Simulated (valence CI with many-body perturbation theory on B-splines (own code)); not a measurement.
## Fr⁸⁰⁺: electric-dipole lines

Calculated by valence CI with perturbative core correlation (CI+MBPT): five valence electrons over a frozen Dirac-Fock core [He], a basis of 9 s, 9 p, 8 d, 6 f, 3 g, 1 h functions for each j, with the one-electron correlation potential Σ1 (screened to all orders), the two-electron term Σ2, the three-electron term Σ3, Breit, model QED; selected single and double excitations, second order for the rest (own B-spline code, finite nucleus).

The last digits are not significant, and no measured levels were compared; by estimate large intervals hold to a few tenths of a per cent, small ones and those within an open d or f shell to about a per cent. Among the levels kept, up to 1200 cm⁻¹ of a level comes from second order outside the variational space, and about a tenth of that is noise between levels of different J, which matters for small intervals.

Lines 151 to 200 of 257 in falling wavelength, among levels below 1247.1 Ry, chosen from the strongest by gf and those to the six lowest levels. Wavelengths and rates use the calculated energies. Electric multipoles are in the length gauge, E1 and E2 with the static RPA response of the core. Weak lines are less certain than strong ones. Lines between different terms over intervals too small for the method are left out, as are lines whose strength nearly cancels. The highest levels of a list are the least certain.

Levels are named by their leading jj configuration (3d3/2^4 stands for four electrons in 3d with j = 3/2), which in mixed levels can hold well under half, so a name can repeat and another be missing. Letters in brackets count levels of one name in rising energy.

```tsv
λ vac (Å)	Upper	Lower	A (s⁻¹)	S (a.u.) with core polarisation	S without
0.9840	(2s^2 2p1/2 2p3/2 3p3/2) J=1/2 [a]	(2s 2p1/2^2 2p3/2^2) J=1/2	8.47e+11	7.96e-07	7.96e-07
0.9836	(2s^2 2p1/2 2p3/2 3p3/2) J=3/2 [a]	(2s 2p1/2^2 2p3/2^2) J=1/2	9.05e+10	1.70e-07	1.70e-07
0.9826	(2s 2p1/2^2 2p3/2 3p1/2) J=3/2 [a]	(2s^2 2p1/2 2p3/2^2) J=1/2	1.07e+11	2.01e-07	2.01e-07
0.9810	(2s^2 2p1/2 2p3/2 3p3/2) J=3/2 [b]	(2s 2p1/2^2 2p3/2^2) J=1/2	1.68e+11	3.13e-07	3.13e-07
0.9780	(2s^2 2p1/2 2p3/2 3p3/2) J=1/2 [b]	(2s 2p1/2^2 2p3/2^2) J=1/2	2.14e+11	1.98e-07	1.98e-07
0.9772	(2s 2p1/2^2 2p3/2 3p1/2) J=5/2	(2s^2 2p1/2 2p3/2^2) J=5/2	1.72e+11	4.74e-07	4.74e-07
0.9771	(2s 2p1/2^2 2p3/2 3p1/2) J=3/2 [a]	(2s^2 2p1/2 2p3/2^2) J=5/2	5.59e+10	1.03e-07	1.03e-07
0.9755	(2s 2p1/2^2 2p3/2 3p1/2) J=5/2	(2s^2 2p1/2 2p3/2^2) J=3/2	2.52e+10	6.93e-08	6.91e-08
0.9754	(2s 2p1/2^2 2p3/2 3p1/2) J=3/2 [a]	(2s^2 2p1/2 2p3/2^2) J=3/2	1.17e+12	2.14e-06	2.14e-06
0.9742	(2s 2p1/2^2 2p3/2 3p1/2) J=1/2	(2s^2 2p1/2 2p3/2^2) J=1/2	1.11e+11	1.01e-07	1.01e-07
0.9741	(2s 2p1/2^2 2p3/2 3p1/2) J=3/2 [b]	(2s^2 2p1/2 2p3/2^2) J=1/2	2.72e+11	4.96e-07	4.95e-07
0.9740	(2s^2 2p1/2 2p3/2 3p3/2) J=5/2 [a]	(2s 2p1/2^2 2p3/2^2) J=5/2	7.06e+11	1.93e-06	1.93e-06
0.9732	(2s^2 2p1/2 2p3/2 3p3/2) J=3/2 [a]	(2s 2p1/2^2 2p3/2^2) J=5/2	3.00e+11	5.46e-07	5.46e-07
0.9728	(2s^2 2p1/2 2p3/2 3p3/2) J=7/2	(2s 2p1/2^2 2p3/2^2) J=5/2	3.73e+10	1.35e-07	1.36e-07
0.9707	(2s^2 2p1/2 2p3/2 3p3/2) J=3/2 [b]	(2s 2p1/2^2 2p3/2^2) J=5/2	1.22e+11	2.21e-07	2.21e-07
0.9700	(2s^2 2p1/2 2p3/2 3p3/2) J=5/2 [b]	(2s 2p1/2^2 2p3/2^2) J=5/2	1.35e+11	3.64e-07	3.64e-07
0.9687	(2s 2p1/2^2 2p3/2 3p1/2) J=3/2 [b]	(2s^2 2p1/2 2p3/2^2) J=5/2	5.43e+11	9.75e-07	9.74e-07
0.9671	(2s 2p1/2^2 2p3/2 3p1/2) J=1/2	(2s^2 2p1/2 2p3/2^2) J=3/2	1.67e+11	1.49e-07	1.49e-07
0.9671	(2s 2p1/2^2 2p3/2 3p1/2) J=3/2 [b]	(2s^2 2p1/2 2p3/2^2) J=3/2	3.83e+11	6.84e-07	6.83e-07
0.9441	(2s 2p1/2^2 2p3/2 3d3/2) J=3/2 [a]	(2s 2p1/2^2 2p3/2^2) J=1/2	1.86e+14	3.09e-04	3.09e-04
0.9436	(2s 2p1/2^2 2p3/2 3d3/2) J=1/2 [a]	(2s 2p1/2^2 2p3/2^2) J=1/2	1.07e+14	8.83e-05	8.84e-05
0.9381	(2s^2 2p1/2 2p3/2 3d3/2) J=3/2 [a]	(2s^2 2p1/2 2p3/2^2) J=1/2	1.13e+14	1.85e-04	1.85e-04
0.9374	(2s^2 2p1/2 2p3/2 3d3/2) J=1/2 [a]	(2s^2 2p1/2 2p3/2^2) J=1/2	1.63e+14	1.33e-04	1.33e-04
0.9367	(2s 2p1/2^2 2p3/2 3d3/2) J=3/2 [b]	(2s 2p1/2^2 2p3/2^2) J=3/2	2.21e+14	3.58e-04	3.58e-04
0.9366	(2s 2p1/2^2 2p3/2 3d3/2) J=3/2 [b]	(2s 2p1/2^2 2p3/2^2) J=1/2	5.65e+13	9.17e-05	9.17e-05
0.9364	(2s 2p1/2^2 2p3/2 3d3/2) J=5/2 [b]	(2s 2p1/2^2 2p3/2^2) J=3/2	7.53e+13	1.83e-04	1.83e-04
0.9356	(2s 2p1/2^2 2p3/2 3d3/2) J=1/2 [b]	(2s 2p1/2^2 2p3/2^2) J=3/2	2.79e+14	2.26e-04	2.26e-04
0.9355	(2s 2p1/2^2 2p3/2 3d3/2) J=1/2 [b]	(2s 2p1/2^2 2p3/2^2) J=1/2	2.70e+14	2.18e-04	2.18e-04
0.9352	(2s^2 2p1/2 2p3/2 3d3/2) J=3/2 [b]	(2s^2 2p1/2 2p3/2^2) J=1/2	1.80e+14	2.91e-04	2.91e-04
0.9351	(2s 2p1/2^2 2p3/2 3d3/2) J=5/2 [a]	(2s 2p1/2^2 2p3/2^2) J=5/2	2.65e+14	6.43e-04	6.43e-04
0.9345	(2s 2p1/2^2 2p3/2 3d3/2) J=3/2 [a]	(2s 2p1/2^2 2p3/2^2) J=5/2	4.63e+14	7.46e-04	7.46e-04
0.9344	(2s 2p1/2^2 2p3/2 3d3/2) J=7/2	(2s 2p1/2^2 2p3/2^2) J=5/2	8.57e+13	2.76e-04	2.76e-04
0.9343	(2s^2 2p1/2 2p3/2 3d3/2) J=1/2 [b]	(2s^2 2p1/2 2p3/2^2) J=1/2	1.26e+14	1.01e-04	1.01e-04
0.9337	(2s^2 2p1/2^2 3d3/2) J=3/2	(2s^2 2p1/2^2 2p3/2) J=3/2	5.03e+14	8.09e-04	8.09e-04
0.9331	(2s^2 2p1/2 2p3/2 3d3/2) J=3/2 [a]	(2s^2 2p1/2 2p3/2^2) J=5/2	8.60e+13	1.38e-04	1.38e-04
0.9331	(2s^2 2p1/2 2p3/2 3d3/2) J=5/2 [a]	(2s^2 2p1/2 2p3/2^2) J=5/2	2.67e+14	6.42e-04	6.42e-04
0.9319	(2s^2 2p1/2 2p3/2 3d3/2) J=7/2	(2s^2 2p1/2 2p3/2^2) J=5/2	1.04e+14	3.34e-04	3.34e-04
0.9315	(2s^2 2p1/2 2p3/2 3d3/2) J=3/2 [a]	(2s^2 2p1/2 2p3/2^2) J=3/2	3.19e+14	5.10e-04	5.10e-04
0.9315	(2s^2 2p1/2 2p3/2 3d3/2) J=5/2 [a]	(2s^2 2p1/2 2p3/2^2) J=3/2	1.08e+12	2.58e-06	2.58e-06
0.9309	(2s^2 2p1/2 2p3/2 3d3/2) J=1/2 [a]	(2s^2 2p1/2 2p3/2^2) J=3/2	3.01e+14	2.40e-04	2.40e-04
0.9307	(2s^2 2p1/2 2p3/2 3d3/2) J=5/2 [b]	(2s^2 2p1/2 2p3/2^2) J=5/2	4.23e+13	1.01e-04	1.01e-04
0.9303	(2s^2 2p1/2 2p3/2 3d3/2) J=3/2 [b]	(2s^2 2p1/2 2p3/2^2) J=5/2	4.26e+14	6.77e-04	6.78e-04
0.9291	(2s^2 2p1/2 2p3/2 3d3/2) J=5/2 [b]	(2s^2 2p1/2 2p3/2^2) J=3/2	1.09e+14	2.58e-04	2.58e-04
0.9287	(2s^2 2p1/2 2p3/2 3d3/2) J=3/2 [b]	(2s^2 2p1/2 2p3/2^2) J=3/2	1.97e+13	3.12e-05	3.12e-05
0.9281	(2s 2p1/2^2 2p3/2 3d5/2) J=5/2	(2s 2p1/2^2 2p3/2^2) J=3/2	3.45e+14	8.17e-04	8.17e-04
0.9278	(2s^2 2p1/2 2p3/2 3d3/2) J=1/2 [b]	(2s^2 2p1/2 2p3/2^2) J=3/2	2.50e+14	1.97e-04	1.98e-04
0.9272	(2s 2p1/2^2 2p3/2 3d3/2) J=3/2 [b]	(2s 2p1/2^2 2p3/2^2) J=5/2	9.90e+13	1.56e-04	1.56e-04
0.9269	(2s 2p1/2^2 2p3/2 3d3/2) J=5/2 [b]	(2s 2p1/2^2 2p3/2^2) J=5/2	8.86e+13	2.09e-04	2.09e-04
0.9269	(2s 2p1/2^2 2p3/2 3d5/2) J=3/2	(2s 2p1/2^2 2p3/2^2) J=3/2	1.14e+15	1.79e-03	1.79e-03
0.9268	(2s 2p1/2^2 2p3/2 3d5/2) J=3/2	(2s 2p1/2^2 2p3/2^2) J=1/2	1.03e+15	1.62e-03	1.62e-03
```

The calculation behind this needed 5 min on one thread of Arm Neoverse N1. The host was shared with other jobs, which can slow a run.
